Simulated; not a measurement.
Ni4+, 24 electrons, occupied as [Ar] 3d5 4f1 (not the ground configuration).

All-electron calculation, scalar-relativistic Kohn-Sham, r2SCAN, spin-polarised, spherical densities, finite nucleus; open shells are filled with parallel spins first; meta-GGA in the generalised Kohn-Sham scheme; Fermi nuclear charge, rms radius 3.7757 fm. Program: a radial shooting solver on a logarithmic mesh with Libxc functionals.

Energy parts (hartree):
part                       energy
total                 -1514.56198
kinetic                1535.91408
electron-nucleus      -3566.58096
Hartree                 577.43383
exchange-correlation    -61.32894

Orbitals (lengths in bohr, moments of r in powers of bohr; <r^-3> diverges for s and p1/2; r(max) is where P^2 peaks):
orbital  occ.  eigenvalue (hartree)       <r^4>   r(max)   <r^-3>
1s down     1             -305.7636  0.00003996  0.03541        -
1s up       1             -305.7624  0.00003997  0.03541        -
2s up       1             -39.58833    0.008731   0.2045        -
2s down     1             -39.41163    0.008603   0.2042        -
2p up       3             -34.41206    0.006603   0.1651    622.6
2p down     3             -34.27881    0.006479   0.1648    626.6
3s up       1              -7.21124      0.5475   0.6312        -
3s down     1              -6.87190      0.5709   0.6339        -
3p up       3              -5.66721      0.6807   0.6354    86.97
3p down     3              -5.32772      0.7183   0.6393    83.96
3d up       5              -3.19728       1.158   0.5930    9.394
3d down     0              -2.84408       1.311   0.6027    9.076
4s up       0              -1.96169       22.75    1.701        -
4p up       0              -1.59013       36.10    1.890    12.51
4f up       1              -0.69353       263.0    3.058  0.06425

The highest occupied level is 4f up at -18.872 eV. The configuration is held as typed, so some empty levels lie below it. Summed over all electrons, <r^2> = 22.56 bohr^2, which gives a Langevin (diamagnetic) susceptibility term of -17.9 x 10^-6 cm^3/mol. The electron density at the nucleus is 1.977e+04 e/bohr^3 (large components only). Spin moment in Bohr magnetons: 6. The spin density at the nucleus is -1.361 e/bohr^3 (1s 0.033, 2s -5.477, 3s 4.083). The density falls to 0.001 e/bohr^3 at r = 4.23 bohr.

Run time: the calculation behind this needed 0.19 s on one thread (processor not recorded).
